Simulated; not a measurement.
Born–Oppenheimer molecular dynamics of CH₇BrSi (10 atoms, charge 0, multiplicity 1). It starts at the highest image of a converged band, a first-order saddle point between two minima.

The calculation used RKS LDA/def2-SVP.

```
ensemble                      : NVE (velocity Verlet)
time step                     : 0.5 fs
steps asked                   : 200
starting velocities drawn for : 100 K
seed                          : 2638
```

Frames 1 fs apart, positions in Å, forces in eV/Å.

Velocities at 85 fs (Å/ps):

```
Si -8.95 1.56 7.11
Br 2.46 -2.13 -3.18
H 12.71 -35.19 14.14
H -29.64 0.86 34.85
C -1.58 0.50 1.32
H 46.20 52.30 1.07
H 52.85 48.43 0.43
H -1.75 28.79 -16.50
H -5.92 16.53 11.93
H -1.40 7.49 -7.34
```

```xyz
10
Properties=species:S:1:pos:R:3:forces:R:3 time_fs=85 energy_less_start_eV=-0.982 T=1049
Si -0.380 -0.403 -0.419 -3.21 0.95 0.06
Br 1.028 -1.302 -1.625 2.73 -1.21 -2.00
H -1.534 -1.342 -0.710 -0.13 0.25 0.53
H -0.784 1.001 -0.793 -0.09 -0.07 -0.65
C 0.109 0.006 1.240 0.33 -0.33 1.94
H 3.198 3.376 -1.481 -0.01 0.01 0.02
H 2.951 3.962 -1.026 0.01 -0.02 -0.01
H -0.829 0.235 1.803 0.19 0.13 -0.05
H 0.704 -0.710 1.848 -0.04 0.02 -0.13
H 0.673 0.941 1.094 0.22 0.26 0.30
10
Properties=species:S:1:pos:R:3:forces:R:3 time_fs=86 energy_less_start_eV=-1.009 T=1076
Si -0.389 -0.401 -0.411 -2.94 0.59 -0.16
Br 1.030 -1.305 -1.628 2.44 -0.97 -1.77
H -1.522 -1.376 -0.694 -0.11 0.34 0.52
H -0.814 1.001 -0.761 -0.10 -0.06 -0.71
C 0.108 0.007 1.242 0.45 0.15 1.76
H 3.244 3.428 -1.480 0.04 -0.11 -0.08
H 3.004 4.011 -1.026 -0.04 0.11 0.08
H -0.830 0.265 1.786 0.10 0.09 0.06
H 0.698 -0.694 1.859 0.05 -0.14 0.01
H 0.673 0.950 1.089 0.13 0.02 0.30
10
Properties=species:S:1:pos:R:3:forces:R:3 time_fs=87 energy_less_start_eV=-1.036 T=1102
Si -0.400 -0.399 -0.405 -2.65 0.28 -0.34
Br 1.033 -1.307 -1.631 2.13 -0.75 -1.55
H -1.511 -1.407 -0.672 -0.10 0.40 0.51
H -0.845 1.001 -0.737 -0.11 -0.08 -0.75
C 0.107 0.007 1.245 0.55 0.62 1.52
H 3.291 3.480 -1.480 0.06 -0.17 -0.13
H 3.056 4.060 -1.025 -0.07 0.17 0.13
H -0.830 0.295 1.770 0.01 0.04 0.16
H 0.692 -0.679 1.871 0.13 -0.29 0.14
H 0.674 0.958 1.085 0.04 -0.22 0.30
10
Properties=species:S:1:pos:R:3:forces:R:3 time_fs=88 energy_less_start_eV=-1.065 T=1130
Si -0.411 -0.397 -0.398 -2.32 0.02 -0.48
Br 1.037 -1.309 -1.635 1.83 -0.53 -1.32
H -1.501 -1.433 -0.645 -0.11 0.44 0.47
H -0.877 1.000 -0.719 -0.10 -0.11 -0.76
C 0.106 0.008 1.250 0.60 0.98 1.30
H 3.338 3.529 -1.481 0.05 -0.13 -0.10
H 3.108 4.111 -1.022 -0.05 0.13 0.10
H -0.829 0.326 1.756 -0.04 -0.02 0.25
H 0.688 -0.666 1.884 0.16 -0.39 0.24
H 0.675 0.965 1.085 -0.01 -0.38 0.29
10
Properties=species:S:1:pos:R:3:forces:R:3 time_fs=89 energy_less_start_eV=-1.101 T=1164
Si -0.423 -0.395 -0.391 -1.98 -0.18 -0.56
Br 1.040 -1.312 -1.639 1.52 -0.34 -1.10
H -1.492 -1.456 -0.614 -0.14 0.45 0.43
H -0.910 0.999 -0.708 -0.08 -0.15 -0.74
C 0.106 0.010 1.256 0.59 1.15 1.16
H 3.386 3.578 -1.483 0.00 -0.01 -0.01
H 3.159 4.163 -1.019 0.00 0.01 0.01
H -0.830 0.356 1.744 -0.04 -0.10 0.31
H 0.685 -0.658 1.899 0.12 -0.39 0.25
H 0.676 0.968 1.088 0.01 -0.44 0.26
10
Properties=species:S:1:pos:R:3:forces:R:3 time_fs=90 energy_less_start_eV=-1.141 T=1203
Si -0.436 -0.393 -0.384 -1.61 -0.33 -0.60
Br 1.044 -1.314 -1.643 1.22 -0.16 -0.89
H -1.485 -1.474 -0.579 -0.19 0.43 0.37
H -0.944 0.995 -0.705 -0.05 -0.20 -0.71
C 0.106 0.013 1.262 0.53 1.14 1.09
H 3.433 3.626 -1.484 -0.04 0.11 0.09
H 3.211 4.216 -1.015 0.04 -0.11 -0.09
H -0.830 0.385 1.735 0.00 -0.18 0.34
H 0.683 -0.653 1.916 0.01 -0.31 0.16
H 0.677 0.966 1.093 0.09 -0.38 0.22
10
Properties=species:S:1:pos:R:3:forces:R:3 time_fs=91 energy_less_start_eV=-1.182 T=1243
Si -0.450 -0.391 -0.378 -1.24 -0.44 -0.60
Br 1.047 -1.317 -1.647 0.94 0.00 -0.69
H -1.479 -1.489 -0.541 -0.24 0.38 0.31
H -0.979 0.990 -0.708 -0.01 -0.25 -0.66
C 0.107 0.017 1.270 0.40 0.99 1.08
H 3.481 3.675 -1.486 -0.06 0.17 0.14
H 3.262 4.267 -1.013 0.06 -0.17 -0.13
H -0.831 0.413 1.729 0.08 -0.27 0.36
H 0.682 -0.650 1.935 -0.14 -0.19 0.03
H 0.680 0.962 1.100 0.21 -0.22 0.17
10
Properties=species:S:1:pos:R:3:forces:R:3 time_fs=92 energy_less_start_eV=-1.220 T=1280
Si -0.463 -0.390 -0.372 -0.88 -0.52 -0.56
Br 1.051 -1.319 -1.651 0.66 0.14 -0.49
H -1.476 -1.499 -0.499 -0.29 0.31 0.25
H -1.013 0.982 -0.718 0.03 -0.29 -0.60
C 0.108 0.021 1.278 0.24 0.78 1.06
H 3.527 3.726 -1.485 -0.05 0.13 0.10
H 3.315 4.317 -1.011 0.05 -0.13 -0.10
H -0.831 0.438 1.726 0.15 -0.35 0.36
H 0.679 -0.650 1.954 -0.28 -0.06 -0.13
H 0.684 0.955 1.109 0.36 -0.02 0.11
10
Properties=species:S:1:pos:R:3:forces:R:3 time_fs=93 energy_less_start_eV=-1.254 T=1313
Si -0.477 -0.388 -0.366 -0.52 -0.58 -0.50
Br 1.055 -1.322 -1.656 0.40 0.27 -0.31
H -1.475 -1.507 -0.455 -0.34 0.24 0.18
H -1.047 0.972 -0.733 0.08 -0.32 -0.53
C 0.109 0.026 1.288 0.07 0.59 0.97
H 3.573 3.778 -1.484 -0.01 0.01 0.01
H 3.367 4.365 -1.011 0.01 -0.02 -0.01
H -0.829 0.460 1.727 0.21 -0.40 0.37
H 0.673 -0.650 1.972 -0.37 0.03 -0.24
H 0.692 0.948 1.119 0.49 0.17 0.07
10
Properties=species:S:1:pos:R:3:forces:R:3 time_fs=94 energy_less_start_eV=-1.287 T=1345
Si -0.492 -0.387 -0.360 -0.18 -0.63 -0.42
Br 1.059 -1.324 -1.660 0.15 0.37 -0.14
H -1.478 -1.512 -0.409 -0.37 0.16 0.12
H -1.081 0.958 -0.754 0.12 -0.33 -0.46
C 0.111 0.032 1.298 -0.07 0.52 0.77
H 3.619 3.830 -1.483 0.04 -0.11 -0.09
H 3.420 4.414 -1.011 -0.04 0.11 0.09
H -0.825 0.477 1.732 0.22 -0.40 0.38
H 0.664 -0.650 1.988 -0.40 0.05 -0.30
H 0.704 0.942 1.130 0.55 0.26 0.04
10
Properties=species:S:1:pos:R:3:forces:R:3 time_fs=95 energy_less_start_eV=-1.320 T=1377
Si -0.506 -0.386 -0.354 0.12 -0.70 -0.33
Br 1.063 -1.327 -1.664 -0.09 0.47 0.03
H -1.484 -1.516 -0.362 -0.38 0.11 0.07
H -1.113 0.942 -0.779 0.15 -0.32 -0.39
C 0.112 0.037 1.308 -0.13 0.59 0.47
H 3.666 3.881 -1.482 0.05 -0.17 -0.14
H 3.473 4.463 -1.010 -0.06 0.17 0.14
H -0.820 0.491 1.740 0.18 -0.37 0.39
H 0.651 -0.650 2.001 -0.36 0.00 -0.28
H 0.721 0.939 1.141 0.50 0.22 0.05
10
Properties=species:S:1:pos:R:3:forces:R:3 time_fs=96 energy_less_start_eV=-1.351 T=1406
Si -0.521 -0.385 -0.349 0.38 -0.79 -0.24
Br 1.067 -1.329 -1.668 -0.30 0.55 0.18
H -1.493 -1.519 -0.314 -0.35 0.09 0.01
H -1.144 0.922 -0.808 0.18 -0.30 -0.32
C 0.113 0.044 1.320 -0.12 0.79 0.09
H 3.713 3.931 -1.483 0.04 -0.13 -0.10
H 3.525 4.514 -1.007 -0.04 0.13 0.10
H -0.812 0.502 1.752 0.12 -0.29 0.41
H 0.635 -0.649 2.011 -0.27 -0.12 -0.21
H 0.744 0.938 1.152 0.36 0.07 0.08
```

Of the whole run (100 fs, mean temperature of the second half 1232 K): The conserved energy stayed within 0.031 meV per atom of its start (net change -0.0056 meV per atom), so the integration is sound. The kinetic energy rose, since the run started high on the potential surface and went downhill. It ends in pieces (CH5BrSi + H2), so much of that is their flight and rotation, not heat. A run of 0.1 ps of so small a system gives no equilibrium averages. The orbitals stay closed-shell, which can raise the energy where a bond breaks towards radicals; this wasn't checked here.

Run time: 96 s on 2 threads of Intel(R) Xeon(R) 6975P-C (Granite Rapids), with other jobs on the host, peak memory 0.15 GiB.
